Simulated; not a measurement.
Program: an electronic-structure code.

Input:

```yaml
crystal:
  periodic: [false, false, false]
  atoms:
    - { symbol: F, position_ang: [-1.684303, -0.010999, 0.874138] }
    - { symbol: In, position_ang: [0.085512, 0.038932, -0.079624] }
    - { symbol: S, position_ang: [1.776166, -1.419378, 0.391702] }
    - { symbol: H, position_ang: [-0.177375, 1.391435, -1.186226] }
total_charge: -1
basis:
  gaussian: { orbitals: def2-SVP }
hamiltonian:
  xc: hf
md:
  timestep: 0.5
  n_steps: 25
  ensemble: nve
  temperature: 500.0
  initial_velocities: maxwell_boltzmann
  seed: 657099
  dt: 0.5
scf:
  lower_state_search: "off"
```

Command:

```bash
$ dft run input.yaml --threads 1 --pin off --max-ram 2048MiB --backend cpu --events-out ev --progress --plain --runs-dir out
```

Q: What does the program answer?

A: The input was rejected before any iteration.

```
Error: YAML parse error: error: line 20 column 3: unknown field `dt`, expected one of timestep, n_steps, ensemble, temperature, temperature_schedule, friction, pressure, stress_2d, fix_cell, beads, quantum_up_to, nose_hoover, initial_velocities, initial_site_velocities, seed, constraints, density_extrapolation, masses
  --> <input>:20:3
   |
18 |   initial_velocities: maxwell_boltzmann
19 |   seed: 657099
20 |   dt: 0.5
   |   ^ unknown field `dt`, expected one of timestep, n_steps, ensemble, temperature, temperature_schedule, friction, pressure, stress_2d, fix_cell, beads, quantum_up_to, nose_hoover, initial_velocities, initial_site_velocities, seed, constraints, density_extrapolation, masses
21 | scf:
22 |   lower_state_search: "off"
```

Time and hardware: the run behind this (4 atoms in its input) lasted 0.02 s of wall time on one thread of Arm Neoverse V1. The host was shared, so the time is rough. The program was a development build.
